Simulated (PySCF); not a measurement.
C₂H₆SeSi.
Cartesian coordinates in Å at the PBE0-D3(BJ)/def2-SVP level; atoms count from 1:
```xyz
10
C2H6SeSi angstrom
C     -1.3607   -0.8875    0.2828
C     -0.9709    0.3674    0.0375
Si     0.8104    0.9307   -0.0069
Se     2.2716   -0.8139    0.2352
H     -2.4185   -1.1717    0.2989
H     -0.6319   -1.6826    0.4829
H     -1.7417    1.1280   -0.1523
H      1.0811    1.6592   -1.2834
H      1.1248    1.8432    1.1331
H      1.9014   -1.3972   -1.0650
```

The calculation used PBE0-D3(BJ)/def2-SVP geometry optimisation, gas phase in PySCF 2.14.0.

Take the most abundant isotopes and a rigid rotor. The values belong to one conformer with, in the numbering `[CH2:1]=[CH:2][SiH2:3][SeH:4]`, C1–C2–Si3–Se4 5°, C2–Si3–Se4–H 67°.

(1) What are A, B and C (cm⁻¹)?

(2) What kind of rotor is it?

(3) What does the inertial defect say?

(4) Give the other two planar moments, Paa and Pbb, and the rms extents of the mass along the axes.

(5) List the rotational levels J(Ka,Kc) to J = 4 (MHz).

(6) Which types of transition are allowed, and where do some lines up to J = 3 fall?

## Answers

(1) Ia = 76.40, Ib = 278.54, Ic = 345.18 u·Å²; 505379 MHz·u·Å²/I gives 6615, 1814 and 1464 MHz, that is A = 0.22065, B = 0.06052, C = 0.04884 cm⁻¹.

(2) An asymmetric top: κ = (2 × 1814 − 6615 − 1464)/(6615 − 1464) = -0.86.

(3) Not planar: Δ = Ic − Ia − Ib = -9.77 u·Å². For a rigid frame Δ = −2 Σ m c², so Σ m c² = 4.88 u·Å² lies off the ab plane: 4.84 from hydrogen and 0.05 from heavier atoms. The atom farthest from that plane is 1.36 Å away.

(4) Paa = Σ m a² = (Ib + Ic − Ia)/2 = 273.66 and Pbb = Σ m b² = (Ia + Ic − Ib)/2 = 71.52 u·Å². With the mass M = 137.94 u, the rms extents √(P/M) along a, b and c are 1.41, 0.72, 0.19 Å.

(5) Above 0(0,0):
J = 1: 1(0,1) 3278, 1(1,1) 8079, 1(1,0) 8429
J = 2: 2(0,2) 9817, 2(1,2) 14286, 2(1,1) 15337, 2(2,1) 29739, 2(2,0) 29757
J = 3: 3(0,3) 19579, 3(1,3) 23585, 3(1,2) 25686, 3(2,2) 39574, 3(2,1) 39666, 3(3,1) 64464, 3(3,0) 64465
J = 4: 4(0,4) 32511, 4(1,4) 35963, 4(1,3) 39461, 4(2,3) 52674, 4(2,2) 52947, 4(3,2) 77614, 4(3,1) 77618, 4(4,1) 112412, 4(4,0) 112412

(6) The dipole components are |μa| = 1.33 D, |μb| = 0.33 D, |μc| = 0.61 D. The squared components, which scale the intensities, stand as 1.00 : 0.06 : 0.21 (a : b : c). Some lines, for components of 0.1 D or more:

```
type  branch         J(Ka,Kc)    MHz  lower level (cm⁻¹)
   b       R  2(0,2) ← 1(1,1)   1738               0.269
   a       Q  3(1,2) ← 3(1,3)   2101               0.787
   b       Q  3(1,2) ← 3(0,3)   6107               0.653
   b       R  2(1,2) ← 1(0,1)  11007               0.109
   c       R  2(1,1) ← 1(0,1)  12058               0.109
   c       Q  3(2,2) ← 3(1,2)  13889               0.857
   b       Q  2(2,0) ← 2(1,1)  14421               0.512
   b       Q  2(2,1) ← 2(1,2)  15453               0.477
   c       R  2(2,1) ← 1(1,1)  21660               0.269
   b       Q  3(3,0) ← 3(2,1)  24799               1.323
   b       Q  3(3,1) ← 3(2,2)  24890               1.320
   c       R  3(2,2) ← 2(1,2)  25288               0.477
   b       R  3(3,1) ← 2(2,0)  34707               0.993
   b       R  3(3,0) ← 2(2,1)  34726               0.992
```

Not checked by PBE0-D3(BJ)/def2-SVP frequencies. Constants of a rigid frame at the computed geometry: no zero-point averaging, no centrifugal distortion.

On one thread of an Arm Neoverse V2, shared host, this took 34 s and 0.45 GiB of memory at its peak. That covers the optimisation of the geometry.
